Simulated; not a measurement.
Results of a calculation; reference values are marked as such.
Polarisability of the silicon ion Si2+, [Ne] 3s2, at imaginary frequency. Code: a radial shooting solver on a logarithmic mesh with Libxc functionals. Model: non-relativistic Kohn-Sham, LDA (Slater exchange, Perdew-Wang correlation), spin-polarised, spherical densities, point nucleus. Response by self-consistent Sternheimer equations with the Hartree and adiabatic LDA kernel.

w (hartree)  alpha1(iw) (bohr^3)  alpha2(iw) (bohr^5)
0.00266                    11.31                35.67
0.0143                     11.30                35.66
0.0360                     11.21                35.57
0.0697                     10.96                35.29
0.118                      10.35                34.58
0.186                      9.192                33.08
0.280                      7.438                30.28
0.413                      5.346                25.75
0.605                      3.401                19.59
0.892                      1.953                12.91
1.35                       1.044                7.249
2.12                      0.5346                3.443
3.59                      0.2633                1.354
6.94                      0.1109               0.4070
17.5                     0.02667              0.07145

Static values: alpha1 = 11.31 bohr^3 (1.676 angstrom^3; uncoupled 19.35), alpha2 = 35.67 bohr^5, alpha3 = 180.8 bohr^7. C6 = 38.15, C8 = 759.0, triple-dipole C9 = 318.0 atomic units. One-pole (London) frequency 4 C6 / (3 alpha1^2) = 0.397 hartree, against 1.051 for minus the highest occupied eigenvalue. The dipole shielding factor is 0.857, as the force sum rule N/Z = 0.857 demands.

Cost: the run behind this needed 0.3 s of wall time on one thread (processor not recorded).
